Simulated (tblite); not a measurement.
Compound: C₅H₁₃N₂ (doublet state).
Atom-mapped SMILES: `[CH3:1][CH2:2][C@@H:3]([NH2:4])[CH:5][NH:6][CH3:7]` (hydrogens: H8, H9, H10 on C1; H11, H12 on C2; H13 on C3; H14, H15 on N4; H16 on C5; H17 on N6; H18, H19, H20 on C7)

Structure used (GFN2-xTB), in Å, numbered top down from 1:
```xyz
20
C5H13N2 angstrom
C     -2.1931    1.3511   -0.4747
C     -1.8290   -0.1242   -0.5743
C     -0.5768   -0.4584    0.2530
N     -0.3055   -1.9110    0.3268
C      0.6183    0.2380   -0.2848
N      1.7461    0.3867    0.5059
C      3.0572    0.2763   -0.0874
H     -1.3523    1.9645   -0.7892
H     -2.4408    1.6122    0.5518
H     -3.0497    1.5781   -1.1056
H     -1.6434   -0.3878   -1.6193
H     -2.6670   -0.7330   -0.2210
H     -0.7453   -0.1451    1.2934
H     -0.1322   -2.2696   -0.6079
H     -1.1161   -2.4011    0.6953
H      0.7540    0.3370   -1.3478
H      1.6616   -0.0867    1.3968
H      3.0954    0.9061   -0.9757
H      3.3096   -0.7512   -0.3813
H      3.8039    0.6287    0.6235
```

The geometry is computed with GFN2-xTB (gas phase). This method treats the open shell by occupation alone, without spin polarisation.

Take the most abundant isotopes and a rigid rotor. The values belong to one conformer with, in the numbering `[CH3:1][CH2:2][C@@H:3]([NH2:4])[CH:5][NH:6][CH3:7]`, C1–C2–C3–N4 172°, C2–C3–N4–H 62° and -56°, C2–C3–C5–N6 162°, C3–C5–N6–C7 143°.

(1) Give the principal moments of inertia and the rotational constants in MHz.

(2) Classify the top.

(3) Is it planar, by Δ = Ic − Ia − Ib?

(4) Estimate the classical rotational partition function at 25 K, 50 K and 298.15 K.

Results:

(1) Ia = 124.06, Ib = 351.63, Ic = 438.82 u·Å²; 505379 MHz·u·Å²/I gives A = 4074, B = 1437, C = 1152 MHz.

(2) An asymmetric top: κ = (2 × 1437 − 4074 − 1152)/(4074 − 1152) = -0.80.

(3) Not planar: Δ = Ic − Ia − Ib = -36.87 u·Å². For a rigid frame Δ = −2 Σ m c², so Σ m c² = 18.44 u·Å² lies off the ab plane: 11.59 from hydrogen and 6.85 from heavier atoms. The atom farthest from that plane is 1.42 Å away.

(4) Point group C1, symmetry number σ = 1; q = (√π/σ)·√((kT/h)³/(ABC)), k/h = 20836.6 MHz/K: 8120 at 25 K, 23000 at 50 K, 334000 at 298.15 K.

For this open shell read J as N, the rotation without spin; fine and hyperfine splittings come on top. Its GFN2-xTB frequencies are all real (lowest 42 cm⁻¹). No vibrational averaging or centrifugal distortion is included, and the geometry carries the error of its method.

Wall time of the runs with 20 atoms in the input: GFN2-xTB harmonic vibrations run, 0.5 s; GFN2-xTB geometry optimisation, 1.1 s. They ran on one thread of Arm Neoverse V2. Each time covers all that its run computed. The hosts were shared with other jobs, which can slow a run.
